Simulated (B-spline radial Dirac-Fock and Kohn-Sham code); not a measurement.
**X-ray scattering factor of Np⁵³⁺**

System: the Np⁵³⁺ ion, configuration [Kr] 4d4.

These are calculated numbers from a B-spline atomic structure program; the model is Dirac-Fock orbitals of the configuration average with a finite nucleus. f₀ is the Fourier transform of the spherical electron density, S the Waller-Hartree incoherent function, and s = sin θ/λ. The electron scattering factor follows from the Mott-Bethe formula f_e = 0.023934 Å⁻¹·(Z − f₀)/s².

```
s (Å⁻¹)      f₀       S  f_e (Å)
      0  40.000   0.000        –
   0.05  39.969   0.028  507.696
    0.1  39.877   0.110  127.144
   0.15  39.724   0.246   56.671
    0.2  39.512   0.434   32.004
   0.25  39.242   0.672   20.586
    0.3  38.917   0.956   14.383
   0.35  38.538   1.284   10.641
    0.4  38.109   1.652    8.211
   0.45  37.632   2.055    6.544
    0.5  37.112   2.490    5.351
    0.6  35.955   3.437    3.793
    0.7  34.669   4.460    2.849
    0.8  33.289   5.527    2.233
    0.9  31.845   6.612    1.807
      1  30.371   7.695    1.499
    1.1  28.896   8.760    1.268
    1.2  27.445   9.797    1.090
    1.4  24.696  11.771    0.834
    1.6  22.243  13.601    0.662
    1.8  20.133  15.289    0.538
      2  18.358  16.838    0.447
    2.5  15.057  20.118    0.298
      3  12.666  22.683    0.214
    3.5  10.652  24.782    0.161
      4   8.913  26.585    0.126
      5   6.464  29.532    0.083
      6   5.222  31.755    0.058
```

f₀ starts at the number of electrons, 40, and has fallen to half at s ≈ 1.81 Å⁻¹. The sum of ⟨r²⟩ over the electrons is 1.672 bohr². For an ion f_e diverges as s goes to zero, because of the net charge.
